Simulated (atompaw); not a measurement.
# PBE PAW (atompaw) dataset for Ce (Z = 58), scalar-relativistic all-electron reference.

Ce, PAW, made with atompaw 4.2.0.5 (PBE, scalar-relativistic). Core [Kr] 4d10, reference 4f0 5s2 5p6 5d2 6s2 6p0. Waves: 5s (bound): rc 2.65 bohr; 6s (bound): rc 2.00 bohr; 5p (bound): rc 2.10 bohr; 6p (bound, empty): rc 2.65 bohr; 5d (bound): rc 2.65 bohr; 5d channel at 0.55 Ry: rc 2.20 bohr; 4f (bound, empty): rc 1.90 bohr; 4f channel at 0.05 Ry: rc 1.90 bohr. Local part: ultrasoft scheme with l = 4 at 1 Ry, radius 2.25 bohr. Core correction: smooth core density matched at 1.40 bohr. Augmentation charge: besselshape compensation charge, radius 2.50 bohr; PAW radius 2.65 bohr; waves and projectors: modrrkj vanderbiltortho.

(1) Does this generation succeed?

Results:

(1) No. atompaw 4.2.0.5 stopped with "atompaw: The overlap operator has at least one negative eigenvalue!": the overlap operator built from these waves and projectors is not positive definite.

The atompaw run behind this lasted 12 s of wall time on one thread (processor not recorded).
